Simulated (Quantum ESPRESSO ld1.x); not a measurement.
Fm8+, 92 electrons, occupied as [Rn] 5f6.

Method: Dirac Kohn-Sham, PBEsol, spin-unpolarised, spherical densities, point nucleus; open shells are shared between the two j in proportion to 2j + 1; computed with ld1.x of Quantum ESPRESSO 7.5.

Energy parts (eV):
part                    energy
total                  -949642
kinetic                1231848
electron-nucleus      -2503845
Hartree                 337262
exchange-correlation    -14906

Orbitals (lengths in bohr, moments of r in powers of bohr; r(max) is where P^2 peaks):
| orbital | occ. | eigenvalue (eV) | r(max) | small-component weight |
|---|---|---|---|---|
| 1s1/2 | 2 | -142657 | 0.0069 | 1.56e-01 |
| 2s1/2 | 2 | -27634.0 | 0.042 | 3.74e-02 |
| 2p1/2 | 2 | -26704.1 | 0.030 | 3.75e-02 |
| 2p3/2 | 4 | -20851.4 | 0.040 | 3.05e-02 |
| 3s1/2 | 2 | -7256.56 | 0.120 | 1.30e-02 |
| 3p1/2 | 2 | -6837.18 | 0.111 | 1.29e-02 |
| 3p3/2 | 4 | -5459.08 | 0.130 | 1.08e-02 |
| 3d3/2 | 4 | -4823.88 | 0.100 | 1.07e-02 |
| 3d5/2 | 6 | -4559.64 | 0.105 | 1.03e-02 |
| 4s1/2 | 2 | -2034.16 | 0.268 | 4.87e-03 |
| 4p1/2 | 2 | -1841.43 | 0.264 | 4.76e-03 |
| 4p3/2 | 4 | -1466.88 | 0.300 | 3.95e-03 |
| 4d3/2 | 4 | -1169.56 | 0.286 | 3.74e-03 |
| 4d5/2 | 6 | -1103.18 | 0.297 | 3.56e-03 |
| 4f5/2 | 6 | -711.523 | 0.247 | 3.21e-03 |
| 4f7/2 | 8 | -693.063 | 0.251 | 3.14e-03 |
| 5s1/2 | 2 | -570.405 | 0.542 | 1.71e-03 |
| 5p1/2 | 2 | -490.863 | 0.555 | 1.60e-03 |
| 5p3/2 | 4 | -392.237 | 0.625 | 1.31e-03 |
| 5d3/2 | 4 | -276.624 | 0.661 | 1.10e-03 |
| 5d5/2 | 6 | -261.638 | 0.683 | 1.04e-03 |
| 6s1/2 | 2 | -177.026 | 1.10 | 5.01e-04 |
| 6p1/2 | 2 | -149.919 | 1.17 | 4.37e-04 |
| 5f5/2 | 2.57143 | -130.562 | 0.783 | 6.76e-04 |
| 6p3/2 | 4 | -128.126 | 1.33 | 3.50e-04 |
| 5f7/2 | 3.42857 | -127.867 | 0.795 | 6.55e-04 |

The highest occupied level is 5f7/2 at -127.87 eV. Summed over all electrons, <r^2> = 34.34 bohr^2, which gives a Langevin (diamagnetic) susceptibility term of -27.2 x 10^-6 cm^3/mol.

The calculation behind this took 0.88 s on one thread (processor not recorded).
